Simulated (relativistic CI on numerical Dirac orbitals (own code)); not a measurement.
Line list: Electric-dipole lines, Fr75+

Method of calculation: Dirac-Coulomb-Breit CI, separate exchange-only KLI orbitals for each configuration, a model potential for QED, unscaled Slater integrals (own radial code, finite nucleus).

Configurations in the expansion (outside the closed core [Ne]): 3s2, 3s 3p, 3p2, 3s 3d, 3d2, 3p 3d, 3p 4s, 3d 4s, 3s 4s, 3s 4p, 3s 4d, 3s 4f, 3s 5s, 3s 5p, 3s 5d, 4s2, 3s 5f, 3s 5g, 3s 6s, 3s 6p, 3s 6d. Levels of other configurations are missing.

```csv
λ vac (Å),Lower,Upper,A (s⁻¹),log gf,S velocity/length
1.9946,3s 3p 3P°_2 [5],3s 5d 3D_3 [66],1.27e+14,-0.27,0.97
2.0732,3s 3d 3D_1 [9],3s 5f 3F°_2 [68],1.52e+14,-0.31,0.98
2.0801,3s 3d 3D_2 [10],3s 5f 3F°_3 [69],1.29e+14,-0.23,0.98
2.1296,3s 3d 3D_3 [11],3s 5f 3F°_4 [70],1.70e+14,0.02,0.98
2.1364,3s 3d 1D_2 [13],3s 5f 1F°_3 [71],1.62e+14,-0.11,0.98
2.4194,3s 3p 3P°_0 [2],3s 4d 3D_1 [44],1.18e+14,-0.51,0.98
2.4285,3s 3p 3P°_1 [3],3s 4d 3D_2 [45],1.74e+14,-0.11,0.98
2.5376,3s2 1S_0 [1],3s 4p 3P°_1 [39],9.05e+13,-0.58,0.99
2.8227,3s 3p 3P°_2 [5],3s 4d 3D_3 [46],2.41e+14,0.30,0.98
2.8511,3s 3p 1P°_1 [6],3s 4d 1D_2 [47],2.15e+14,0.12,0.98
2.9370,3p2 1D_2 [7],3s 4f 3F°_3 [49],1.07e+14,-0.01,0.99
2.9634,3s 3d 3D_1 [9],3s 4f 3F°_2 [48],4.29e+14,0.45,0.99
2.9760,3s 3d 3D_2 [10],3s 4f 3F°_3 [49],3.64e+14,0.53,0.99
3.0682,3s 3d 3D_3 [11],3s 4f 3F°_4 [50],4.91e+14,0.79,0.99
3.0781,3s 3d 1D_2 [13],3s 4f 1F°_3 [51],4.62e+14,0.66,0.98
3.2637,3s 3p 3P°_2 [5],3s 4s 3S_1 [36],9.84e+13,-0.33,0.98
6.2183,3s 4p 3P°_2 [42],3s 5d 3D_3 [66],4.55e+13,0.27,1.00
6.4386,3s 4d 3D_2 [45],3s 5f 3F°_3 [69],8.06e+13,0.54,1.00
6.4390,3s 4d 3D_1 [44],3s 5f 3F°_2 [68],7.33e+13,0.36,1.00
6.6399,3s 4d 1D_2 [47],3s 5f 1F°_3 [71],8.26e+13,0.58,1.00
6.6405,3s 4d 3D_3 [46],3s 5f 3F°_4 [70],8.64e+13,0.71,1.00
6.8057,3s 4f 3F°_2 [48],3s 5g 3G_3 [72],1.34e+14,0.81,1.00
6.8178,3s 4f 3F°_3 [49],3s 5g 3G_4 [73],1.38e+14,0.94,1.00
6.8922,3s 4f 3F°_4 [50],3s 5g 3G_5 [74],1.44e+14,1.05,1.00
6.9184,3s 4f 1F°_3 [51],3s 5g 1G_4 [75],1.38e+14,0.95,1.00
11.543,3p 3d 3F°_2 [12],3d2 3F_2 [27],6.83e+12,-0.17,0.99
11.581,3s 3p 3P°_1 [3],3s 3d 3D_2 [10],1.33e+13,0.13,1.02
11.591,3s 3p 3P°_0 [2],3s 3d 3D_1 [9],4.86e+12,-0.53,1.03
11.708,3p2 3P_0 [4],3p 3d 3D°_1 [14],8.87e+12,-0.26,1.03
11.723,3p 3d 3F°_3 [16],3d2 1G_4 [31],5.86e+12,0.04,1.09
11.750,3p2 1D_2 [7],3p 3d 3D°_2 [19],6.79e+12,-0.15,1.01
11.819,3s 3p 3P°_2 [5],3p2 3P_2 [17],8.63e+12,-0.04,0.99
11.887,3s 3d 3D_3 [11],3p 3d 3D°_3 [25],4.77e+12,-0.15,0.99
11.911,3s 3p 3P°_0 [2],3p2 3P_1 [8],5.42e+12,-0.46,1.00
11.941,3s 3d 1D_2 [13],3p 3d 1P°_1 [26],8.92e+12,-0.24,0.90
11.962,3s2 1S_0 [1],3s 3p 1P°_1 [6],1.18e+13,-0.12,1.01
12.049,3p 3d 3D°_1 [14],3d2 3F_2 [27],6.17e+12,-0.17,1.06
12.142,3s 3d 3D_1 [9],3p 3d 3D°_2 [19],4.36e+12,-0.32,0.99
12.252,3s 3d 3D_2 [10],3p 3d 3F°_3 [20],1.31e+13,0.32,1.01
12.315,3s 3d 3D_3 [11],3p 3d 3F°_4 [23],7.90e+12,0.21,1.00
12.362,3s 3p 1P°_1 [6],3p2 3P_2 [17],8.40e+12,-0.02,1.00
12.397,3s 3d 1D_2 [13],3p 3d 3P°_2 [24],6.48e+12,-0.13,0.97
28.332,3s 3p 3P°_2 [5],3s 3d 3D_3 [11],5.60e+11,-0.33,1.06
28.728,3p2 3P_2 [17],3p 3d 3D°_3 [25],9.37e+11,-0.09,1.09
29.285,3s 4s 3S_1 [36],3s 4p 3P°_2 [42],2.04e+12,0.12,0.97
```

Terms are leading LS components. Brackets give the number of a level in order of energy, since labels repeat. The list gives strong lines, with weight on those to low levels. Levels whose partners in the same complex of configurations lie outside the list can be far off, and so can their lines. Rates are taken at the computed energies, electric ones in the length gauge. A velocity-to-length ratio far from 1 marks an uncertain rate.

At this charge energies of transitions that change n are usually good to better than 1 %, and those within a shell (Δn = 0) to a few per cent.

(1) From the table, what is the radiative lifetime of 3s 5d 3D_3?

## Answers

(1) The listed rates from this level add up to about 1.73e+14 s⁻¹, 98 % of its decay; with all channels τ = 5.70e-15 s.

LS names give the leading component of a level, which can be under half, so a name can repeat, a term be missing and a line seem to break the LS rules.

The calculation behind this needed 1.3 s of wall time on one thread (processor not recorded).
